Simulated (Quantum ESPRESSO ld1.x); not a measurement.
The nobelium ion No2+, 100 electrons, occupied as [Xe] 4f14 5d10 5f14 6s1.75 6p6 6f0.25 (fractional occupations, a model configuration). Calculated with ld1.x of Quantum ESPRESSO 7.5: Dirac Kohn-Sham, exchange-only LDA, spin-unpolarised, spherical densities, point nucleus; open shells fill j = l - 1/2 first.

Radial electron density D(r) = 4 pi r^2 rho(r):

```
   r/bohr * D(r) (the largest magnitude, 202, reaches the edge; | marks zero)
 0.001158 |             *
  0.00137 |               *
 0.001621 |                  *
 0.001932 |                      *
 0.002286 |                          *
 0.002704 |                              *
 0.003225 |                                  *
 0.003814 |                                     *
 0.004548 |                                         *
 0.005381 |                                           *
 0.006365 |                                             *
  0.00759 |                                             *
 0.008978 |                                            *
  0.01062 |                                          *
  0.01266 |                                        *
  0.01498 |                                       *
  0.01772 |                                       *
  0.02113 |                                          *
    0.025 |                                               *
  0.02957 |                                                    *
  0.03526 |                                                      *
  0.04171 |                                                     *
  0.04934 |                                                *
  0.05884 |                                            *
   0.0696 |                                             *
  0.08233 |                                                 *
  0.09818 |                                                      *
   0.1161 |                                                    *
   0.1385 |                                           *
   0.1638 |                                    *
   0.1938 |                                    *
   0.2311 |                                        *
   0.2734 |                                       *
   0.3234 |                              *
   0.3856 |                   *
   0.4561 |               *
   0.5396 |              *
   0.6434 |             *
   0.7611 |           *
   0.9003 |        *
    1.074 |     *
     1.27 |    *
    1.502 |  *
    1.791 | *
    2.119 |*
    2.507 *
    2.989 *
    3.536 *
    4.217 *
    4.988 *
      5.9 *
    7.036 *
    8.323 *
    9.846 *
    11.74 *
    13.89 *
    16.43 *
```

D(r) has 6 maxima, at r = 0.00706, 0.0358, 0.102, 0.246, 0.548, 6.44 bohr, and minima at 0.0155, 0.0632, 0.177, 0.518, 4.83 bohr, inside which lie 2.13, 10.73, 30.23, 64.46, 99.79 electrons.

Cost: the run behind this needed 0.95 s of wall time on one thread of Intel Xeon at 2.6 GHz. The host was shared, so the time is rough.
